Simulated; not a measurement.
Computed with an electronic-structure code on PBE0-D4/def2-TZVP structures; ΔE is electronic, products minus reactants. CCSD(T)/CBS is the MP2 limit (def2-TZVPP, def2-QZVPP) plus CCSD(T) − MP2 in def2-TZVPP, frozen cores. This one scheme is used for every species. DFT in def2-TZVPP. B3LYP here is the variant with VWN-RPA as its local correlation; programs differ in this. def2 core potentials past Kr. For Sb outer-core shells are correlated without core-valence functions, which leaves a few kJ/mol of doubt a bond. One conformer a species, not always the lowest.

Consider the cleavage of the Si–Sb bond: `C=N[SiH2][SbH2]` + HCl → `C=N[SiH2]Cl` + stibine.

`C=N[SiH2][SbH2]`:

Z-matrix (Å, degrees):
```
Si
N 1 1.743
Sb 1 2.586 2 117.6
H 1 1.486 2 107.0 3 -121.8
H 1 1.486 2 107.0 3 121.9
C 2 1.256 1 126.8 3 -0.2
H 3 1.710 1 91.3 2 -46.0
H 3 1.710 1 91.3 2 45.3
H 6 1.096 2 120.0 1 -180.0
H 6 1.101 2 124.2 1 0.0
```

HCl:

Cartesian coordinates in Å:
```
Cl -0.527 0.279 -0.230
H 0.527 -0.279 0.230
```

`C=N[SiH2]Cl`:

```xyz
8

C    -0.687    1.243   -0.578
N    -0.596   -0.009   -0.656
Si    0.395   -1.059    0.283
Cl    1.540   -0.059    1.682
H    -0.116    1.854    0.135
H    -1.364    1.787   -1.245
H    -0.487   -1.995    1.010
H     1.316   -1.763   -0.632
```

`[SbH3]`:

Z-matrix (Å, degrees):
```
Sb
H 1 1.707
H 1 1.707 2 91.4
H 1 1.707 2 91.4 3 91.4
```

| level | ΔE (eV) |
| --- | --- |
| PBE0-D4 | -0.70 |
| r2SCAN | -0.78 |
| B3LYP | -0.83 |
| MP2/def2-TZVPP | -0.75 |

Problem. What does CCSD(T)/CBS give? (An estimate is asked.)

Solution. Computed: -0.72 eV. The listed levels differ from it by 0.02, -0.06, -0.11, -0.03 eV.

Largest T1 diagnostic among the species: 0.014.

From PBE to PBE0 (25 % exact exchange), in def2-TZVPP and without D4, ΔE moves by −0.05 eV. In def2-TZVPP, CCSD(T) changes the Hartree–Fock value by +0.24 eV (the triples alone add +0.03 eV) and MP2 changes it by +0.25 eV. The D4 term adds +0.07 eV with B3LYP and +0.04 eV with PBE0; it sums over pairs of atoms, weighted by their polarisabilities, and B3LYP, whose exchange is more repulsive, gets the larger term.

CCSD(T)/CBS has its own doubt, a few kJ/mol and more with outer-core shells, so smaller differences from it don't rank the levels.

Wall times of runs on species here (2 to 10 atoms): PBE0-D4/def2-TZVPP single point (4 runs), 0.2 to 3.5 s each on 2 to 4 threads; PBE0-D4/def2-TZVP vibrational analysis (3 runs), 1.5 s to 2 min each on 2 threads; CCSD(T)/def2-QZVPP single point (2 runs), 0.95 to 8.5 s each on 2 threads; PBE0-D4/def2-TZVP relaxation (4 runs), 0.65 to 37 s each on 2 to 4 threads; MP2/def2-QZVPP single point (2 runs), 16 to 20 s each on 2 to 4 threads; CCSD(T)/def2-TZVPP single point (4 runs), 0.25 s to 2.2 min each on 2 to 4 threads. They ran on Arm Neoverse V1 or Arm Neoverse V2 (where recorded). Some hosts were shared with other jobs. The program was a development build.
